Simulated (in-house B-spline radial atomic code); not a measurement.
The outermost shell (largest non-relativistic mean radius) with and without relativity; Dirac values are averaged over j. Computed with a radial B-spline atomic code at the basis-set limit: non-relativistic Hartree-Fock and Dirac-Hartree-Fock, averages of the configuration (point nuclei without relativity, finite nuclei with it).

For ions that NIST doesn't list, the configuration is carried over from the isoelectronic series.

```csv
ion,configuration,outermost shell,radius non-relativistic (bohr),radius Dirac (bohr),radius change (%),level non-relativistic (eV),level Dirac (eV),spin-orbit splitting (eV)
Rg3+,[Rn] 5f14 6d6 7s2,7s,2.7245,2.1999,-19.255,-31.974,-41.191,-
Cn3+,[Rn] 5f14 6d7 7s2,7s,2.6764,2.1393,-20.069,-32.583,-42.647,-
Fl3+,[Rn] 5f14 6d10 7s1,7s,2.6534,2.0443,-22.954,-32.616,-45.114,-
Mc3+,[Rn] 5f14 6d10 7s2,?,?,?,?,?,?,?
Lv3+,[Rn] 5f14 6d10 7s2 7p1,?,?,?,?,?,?,?
Ts3+,[Rn] 5f14 6d10 7s2 7p2,7p,2.617,2.4158,-7.6884,-32.758,-35.476,11.444
Og3+,[Rn] 5f14 6d10 7s2 7p3,7p,2.5089,2.3195,-7.5493,-34.788,-37.769,13.337
```

Task: Fill in the row of Mc3+.

Result: outermost shell: 7s; radius non-relativistic (bohr): 2.5488; radius Dirac (bohr): 1.974; radius change (%): -22.551; level non-relativistic (eV): -34.302; level Dirac (eV): -47.188.

Task: Fill in the row of Lv3+.

Result: outermost shell: 7p; radius non-relativistic (bohr): 2.7392; radius Dirac (bohr): 2.5235; radius change (%): -7.8726; level non-relativistic (eV): -30.726; level Dirac (eV): -33.215; spin-orbit splitting (eV): 9.7055.

Timing: 14 timed runs behind this took 0.12 to 2.4 s of wall time each (median 0.99 s), on one thread (processor not recorded).
